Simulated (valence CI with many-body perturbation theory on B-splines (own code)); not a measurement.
E1 transitions of Mt XCV

Level of theory: configuration interaction combined with many-body perturbation theory (CI+MBPT): five valence electrons over a frozen Dirac-Fock core [Ne], radial functions for each j: 11 s, 11 p, 10 d, 8 f, 5 g, 2 h, with the one-electron correlation potential Σ1 (screened to all orders), the two-electron term Σ2, the three-electron term Σ3, Breit, model QED; selected single and double excitations, second order for the rest, scaled by the run's own slope (own B-spline code, finite nucleus).

No measured spectrum was set against this ion. As an estimate, large intervals hold to a few tenths of a per cent, small ones and those within an open d or f shell to about a per cent. Among the levels kept, up to 3900 cm⁻¹ of a level comes from second order outside the variational space, and about a tenth of that is noise between levels of different J, which matters for small intervals.

Lines 101 to 150 of 577 in falling wavelength, among levels below 482.88 Ry, chosen from the strongest by gf and those to the six lowest levels. Wavelengths and rates use the calculated energies. Electric multipoles are in the length gauge, E1 and E2 with the static RPA response of the core. Weak lines are less certain than strong ones. Lines between different terms over intervals too small for the method are left out, as are lines whose strength nearly cancels. The highest levels of a list are the least certain.

Levels are named by their leading jj configuration (3d3/2^4 stands for four electrons in 3d with j = 3/2), which in mixed levels can hold well under half, so a name can repeat and another be missing. Letters in brackets count levels of one name in rising energy.

| λ vac (nm) | Upper | Lower | A (s⁻¹) | S (a.u.) with core polarisation | S without |
| --- | --- | --- | --- | --- | --- |
| 1.409 | (3s 3p1/2 3p3/2^2 3d5/2) J=3/2 [c] | (3s 3p1/2 3p3/2^3) J=1/2 | 8.03e+11 | 4.43e-03 | 4.47e-03 |
| 1.404 | (3s^2 3p3/2 3d3/2 3d5/2) J=3/2 [b] | (3s^2 3p3/2^2 3d3/2) J=3/2 [b] | 1.92e+12 | 1.05e-02 | 1.06e-02 |
| 1.404 | (3s 3p1/2^2 3d3/2 3d5/2) J=5/2 [b] | (3s 3p1/2^2 3p3/2 3d3/2) J=3/2 [b] | 1.23e+12 | 1.00e-02 | 1.01e-02 |
| 1.403 | (3s 3p1/2 3p3/2^2 3d5/2) J=1/2 [c] | (3s 3p1/2 3p3/2^3) J=3/2 [b] | 1.52e+12 | 4.15e-03 | 4.19e-03 |
| 1.403 | (3s^2 3p1/2 3p3/2 3d5/2) J=5/2 [a] | (3s^2 3p1/2 3p3/2^2) J=3/2 | 5.90e+11 | 4.83e-03 | 4.86e-03 |
| 1.402 | (3s 3p1/2^2 3p3/2 3d5/2) J=5/2 | (3s 3p1/2^2 3p3/2^2) J=5/2 | 1.82e+12 | 1.48e-02 | 1.49e-02 |
| 1.402 | (3s^2 3p3/2 3d3/2 3d5/2) J=7/2 [b] | (3s^2 3p3/2^2 3d3/2) J=7/2 | 1.90e+12 | 2.06e-02 | 2.08e-02 |
| 1.401 | (3s 3p1/2 3p3/2^2 3d5/2) J=5/2 [a] | (3s 3p1/2 3p3/2^3) J=3/2 [a] | 4.87e+11 | 3.96e-03 | 4.00e-03 |
| 1.399 | (3s^2 3p1/2^2 3d5/2) J=5/2 | (3s^2 3p1/2^2 3p3/2) J=3/2 | 2.69e+12 | 2.18e-02 | 2.20e-02 |
| 1.399 | (3s^2 3p1/2 3d3/2 3d5/2) J=5/2 [a] | (3s^2 3p1/2 3p3/2 3d3/2) J=5/2 [a] | 7.35e+11 | 5.96e-03 | 6.00e-03 |
| 1.399 | (3s 3p1/2^2 3d3/2 3d5/2) J=1/2 | (3s 3p1/2^2 3p3/2 3d3/2) J=1/2 [b] | 1.72e+12 | 4.64e-03 | 4.68e-03 |
| 1.398 | (3s^2 3p1/2 3d3/2 3d5/2) J=3/2 [b] | (3s^2 3p1/2 3p3/2 3d3/2) J=3/2 [c] | 6.56e+11 | 3.54e-03 | 3.57e-03 |
| 1.398 | (3s^2 3p1/2 3p3/2 3d5/2) J=3/2 [b] | (3s^2 3p1/2 3p3/2^2) J=1/2 | 2.62e+12 | 1.41e-02 | 1.42e-02 |
| 1.396 | (3s^2 3p1/2 3d3/2 3d5/2) J=7/2 [a] | (3s^2 3p1/2 3p3/2 3d3/2) J=5/2 [a] | 2.19e+12 | 2.36e-02 | 2.37e-02 |
| 1.395 | (3s 3p1/2^2 3p3/2 3d5/2) J=3/2 [b] | (3s^2 3p1/2 3p3/2 3d3/2) J=1/2 [b] | 1.24e+12 | 6.66e-03 | 6.71e-03 |
| 1.394 | (3s^2 3p1/2 3d3/2 3d5/2) J=5/2 [b] | (3s^2 3p1/2 3p3/2 3d3/2) J=3/2 [b] | 2.30e+12 | 1.84e-02 | 1.86e-02 |
| 1.393 | (3s 3p1/2 3p3/2^2 3d5/2) J=1/2 [c] | (3s 3p1/2 3p3/2^3) J=1/2 | 1.78e+12 | 4.76e-03 | 4.80e-03 |
| 1.393 | (3s^2 3p1/2 3p3/2 3d5/2) J=1/2 | (3s^2 3p1/2 3p3/2^2) J=1/2 | 3.15e+12 | 8.41e-03 | 8.48e-03 |
| 1.393 | (3s^2 3p1/2 3d3/2 3d5/2) J=9/2 | (3s^2 3p1/2 3p3/2 3d3/2) J=7/2 | 2.73e+12 | 3.64e-02 | 3.67e-02 |
| 1.392 | (3s 3p1/2^2 3d3/2 3d5/2) J=7/2 [b] | (3s^2 3p1/2 3d3/2^2) J=5/2 | 9.39e+11 | 9.99e-03 | 1.01e-02 |
| 1.391 | (3s^2 3p1/2 3p3/2 3d5/2) J=5/2 [b] | (3s^2 3p1/2 3p3/2^2) J=5/2 | 8.65e+11 | 6.90e-03 | 6.96e-03 |
| 1.391 | (3s^2 3p1/2 3d3/2 3d5/2) J=3/2 [a] | (3s^2 3p1/2 3p3/2 3d3/2) J=3/2 [b] | 1.37e+12 | 7.27e-03 | 7.33e-03 |
| 1.391 | (3s 3p1/2^2 3d3/2 3d5/2) J=7/2 [a] | (3s 3p1/2^2 3p3/2 3d3/2) J=5/2 [a] | 2.15e+12 | 2.28e-02 | 2.30e-02 |
| 1.389 | (3s 3p1/2^2 3d5/2^2) J=5/2 | (3s 3p1/2^2 3p3/2 3d5/2) J=3/2 [a] | 5.74e+11 | 4.55e-03 | 4.59e-03 |
| 1.389 | (3s^2 3p3/2 3d3/2 3d5/2) J=3/2 [c] | (3s^2 3p3/2^2 3d3/2) J=3/2 [b] | 1.15e+12 | 6.10e-03 | 6.15e-03 |
| 1.388 | (3s 3p1/2^2 3d5/2^2) J=7/2 | (3s 3p1/2^2 3p3/2 3d5/2) J=7/2 [b] | 1.16e+12 | 1.22e-02 | 1.23e-02 |
| 1.387 | (3s^2 3p3/2 3d3/2 3d5/2) J=1/2 [b] | (3s^2 3p3/2^2 3d3/2) J=3/2 [b] | 2.43e+12 | 6.41e-03 | 6.46e-03 |
| 1.387 | (3s 3p1/2^2 3d3/2 3d5/2) J=5/2 [a] | (3s 3p1/2^2 3p3/2 3d3/2) J=3/2 [a] | 2.16e+12 | 1.70e-02 | 1.72e-02 |
| 1.386 | (3s 3p1/2^2 3p3/2 3d5/2) J=1/2 | (3s^2 3p1/2 3p3/2 3d3/2) J=1/2 [a] | 2.33e+12 | 6.12e-03 | 6.17e-03 |
| 1.385 | (3s^2 3p1/2 3d3/2 3d5/2) J=3/2 [b] | (3s^2 3p1/2 3p3/2 3d3/2) J=1/2 [c] | 2.02e+12 | 1.06e-02 | 1.07e-02 |
| 1.384 | (3s 3p1/2^2 3p3/2 3d5/2) J=7/2 [a] | (3s 3p1/2^2 3p3/2^2) J=5/2 | 2.87e+12 | 3.00e-02 | 3.03e-02 |
| 1.384 | (3s 3p1/2 3p3/2^2 3d5/2) J=3/2 [d] | (3s 3p1/2 3p3/2^3) J=3/2 [b] | 3.12e+12 | 1.63e-02 | 1.64e-02 |
| 1.383 | (3s 3p1/2 3p3/2^2 3d5/2) J=3/2 [a] | (3s 3p1/2 3p3/2^3) J=3/2 [a] | 2.51e+12 | 1.31e-02 | 1.32e-02 |
| 1.383 | (3s^2 3p3/2 3d3/2 3d5/2) J=3/2 [b] | (3s^2 3p3/2^2 3d3/2) J=1/2 | 6.79e+11 | 3.54e-03 | 3.57e-03 |
| 1.382 | (3s 3p1/2^2 3p3/2 3d5/2) J=3/2 [b] | (3s^2 3p1/2 3p3/2 3d3/2) J=1/2 [a] | 1.08e+12 | 5.63e-03 | 5.67e-03 |
| 1.382 | (3s^2 3p1/2 3d3/2 3d5/2) J=5/2 [a] | (3s^2 3p1/2 3p3/2 3d3/2) J=3/2 [a] | 2.55e+12 | 1.99e-02 | 2.01e-02 |
| 1.381 | (3s 3p1/2 3p3/2^2 3d5/2) J=5/2 [d] | (3s 3p1/2 3p3/2^3) J=5/2 | 2.77e+12 | 2.16e-02 | 2.18e-02 |
| 1.381 | (3s 3p1/2 3p3/2^2 3d5/2) J=5/2 [b] | (3s 3p1/2 3p3/2^3) J=3/2 [a] | 2.57e+12 | 2.01e-02 | 2.02e-02 |
| 1.381 | (3s 3p1/2^2 3d3/2 3d5/2) J=3/2 [b] | (3s 3p1/2^2 3p3/2 3d3/2) J=3/2 [b] | 1.33e+12 | 6.94e-03 | 6.99e-03 |
| 1.380 | (3s^2 3p3/2 3d3/2 3d5/2) J=5/2 [d] | (3s^2 3p3/2^2 3d3/2) J=3/2 [b] | 2.42e+12 | 1.88e-02 | 1.90e-02 |
| 1.380 | (3s^2 3p1/2 3p3/2 3d5/2) J=7/2 [b] | (3s^2 3p1/2 3p3/2^2) J=5/2 | 4.52e+12 | 4.69e-02 | 4.72e-02 |
| 1.378 | (3s 3p1/2^2 3d3/2 3d5/2) J=9/2 | (3s 3p1/2^2 3p3/2 3d3/2) J=7/2 | 2.67e+12 | 3.46e-02 | 3.48e-02 |
| 1.378 | (3s^2 3p3/2^2 3d5/2) J=3/2 | (3s^2 3p3/2^3) J=3/2 | 4.32e+12 | 2.23e-02 | 2.25e-02 |
| 1.377 | (3s 3p1/2^2 3d5/2^2) J=5/2 | (3s 3p1/2^2 3p3/2 3d5/2) J=7/2 [a] | 5.22e+11 | 4.04e-03 | 4.07e-03 |
| 1.377 | (3s^2 3p1/2 3d3/2 3d5/2) J=1/2 | (3s^2 3p1/2 3p3/2 3d3/2) J=1/2 [b] | 2.16e+12 | 5.57e-03 | 5.61e-03 |
| 1.376 | (3s 3p1/2^2 3d3/2 3d5/2) J=3/2 [a] | (3s 3p1/2^2 3p3/2 3d3/2) J=1/2 [a] | 1.95e+12 | 1.00e-02 | 1.01e-02 |
| 1.375 | (3s^2 3p3/2 3d3/2 3d5/2) J=5/2 [c] | (3s^2 3p3/2^2 3d3/2) J=3/2 [a] | 3.44e+12 | 2.65e-02 | 2.67e-02 |
| 1.375 | (3s 3p1/2 3p3/2^2 3d5/2) J=7/2 [d] | (3s 3p1/2 3p3/2^3) J=5/2 | 1.13e+12 | 1.15e-02 | 1.16e-02 |
| 1.375 | (3s^2 3p1/2 3d5/2^2) J=1/2 | (3s^2 3p1/2 3p3/2 3d5/2) J=1/2 | 1.91e+12 | 4.90e-03 | 4.94e-03 |
| 1.374 | (3s^2 3p1/2 3d3/2 3d5/2) J=5/2 [b] | (3s^2 3p1/2 3p3/2 3d3/2) J=5/2 [a] | 5.35e+11 | 4.11e-03 | 4.14e-03 |

Run time: the run behind this took 2.1 min (wall time) on one thread of Intel Xeon Platinum 8488C (Sapphire Rapids). The host was shared, so the time is rough.
